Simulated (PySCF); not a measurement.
Compound: C5H12GeO2.
SMILES: `CC[C@@H]1C[O][Ge@@H]([CH3])[O]1`

The closed-shell ground state was solved at several levels (PySCF, density fitting, gas phase). Isolated species at its PBE0-D3(BJ)/def2-SVP geometry (one conformer only). Relativistic effects, spin–orbit coupling among them, are left out although an element past zinc is present.

```
          level  basis functions  HOMO (eV)  LUMO (eV)  gap (eV)  dipole (D)
   KT3/pcSseg-1              220      -6.06      -0.14      5.92        0.67
B3LYP/def2-SVPD              280      -7.30       0.21      7.51        0.71
```

(1) Estimate the row for PBE0/pcSseg-1, a basis of 220 functions; the other rows only guide the guess.

(2) Over all these levels, which gives the widest orbital gap and which the narrowest?

(3) How far do the dipole and the HOMO energy spread over the levels?

Results:

(1) HOMO -7.48 eV, LUMO 0.83 eV, gap 8.31 eV, dipole 0.63 D.

(2) PBE0/pcSseg-1 (global hybrid, 25 % exact exchange) has the widest, 8.31 eV, and KT3/pcSseg-1 (GGA) the narrowest, 5.92 eV. The two share the basis. From the narrowest to the widest the HOMO moves by -1.42 eV and the LUMO by +0.97 eV.

(3) The dipole runs from 0.63 to 0.71 D (mean 0.67 D) and the HOMO from -7.48 to -6.06 eV.

Wall-clock times with 20 atoms in the input: PBE0/pcSseg-1 NMR shielding, 42 s on one thread of Intel Xeon 6975P-C; KT3/pcSseg-1 NMR shielding, 43 s on one thread of Intel Xeon 6975P-C; TDDFT B3LYP/def2-SVPD, 6.7 min on one thread of Arm Neoverse V2. Each time covers all that its run computed. The hosts were shared with other jobs.
